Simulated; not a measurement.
Reactions of `FC[SiH]1CC1`.

Calculated with an electronic-structure code (gas phase, PBE0-D4/def2-TZVP geometries, no zero-point term in ΔE). CCSD(T)/CBS is the MP2 limit (def2-TZVPP, def2-QZVPP) plus CCSD(T) − MP2 in def2-TZVPP, frozen cores. This one scheme is used for every species. For Se outer-core shells are correlated without core-valence functions, which leaves a few kJ/mol of doubt a bond. Scalar relativity is left out up to krypton. One conformer a species, not always the lowest.

Order these by ΔE at CCSD(T)/CBS, lowest first. (Best estimate.)
A. `FC[SiH]1CC1` + `S[SiH2]Cl` → `FCS[SiH2]Cl` + `C1C[SiH2]1`
B. `FC[SiH]1CC1` → `C=C(F)C[SiH3]`
C. `FC[SiH]1CC1` + `F[SiH]1[SiH2][Se]1` → `F[SiH]1CC1` + `FC[SiH]1[SiH2][Se]1`
D. `FC[SiH]1CC1` + `NCSP` → `P[SiH]1CC1` + `NCSCF`
E. `FC[SiH]1CC1` → `C=C(C)[SiH2]F`
F. `FC[SiH]1CC1` + BH₃ → `BC[SiH]1CC1` + H–F
G. `FC[SiH]1CC1` + CH₃SH → `CS[SiH]1CC1` + fluoromethane
H. `FC[SiH]1CC1` → `FC/C=C/[SiH3]`

E (-255.5 kJ/mol), F (-150.3 kJ/mol), G (-81.2 kJ/mol), B (-54.7 kJ/mol), H (-37.3 kJ/mol), C (-2.9 kJ/mol), D (+9.9 kJ/mol), A (+22.8 kJ/mol).

Largest T1 diagnostic: 0.012, for `F[SiH]1[SiH2][Se]1`.

Wall-clock times of runs on species here (2 to 14 atoms): PBE0-D4/def2-TZVPP single point (19 runs), 0.15 to 17 s each; CCSD(T)/def2-TZVPP single point (19 runs), 0.25 s to 8.2 min each. They ran on 2 to 4 threads of various AMD EPYC, Arm Neoverse and Intel Xeon processors (where recorded). Some hosts were shared, so the times are rough. The program was a development build.
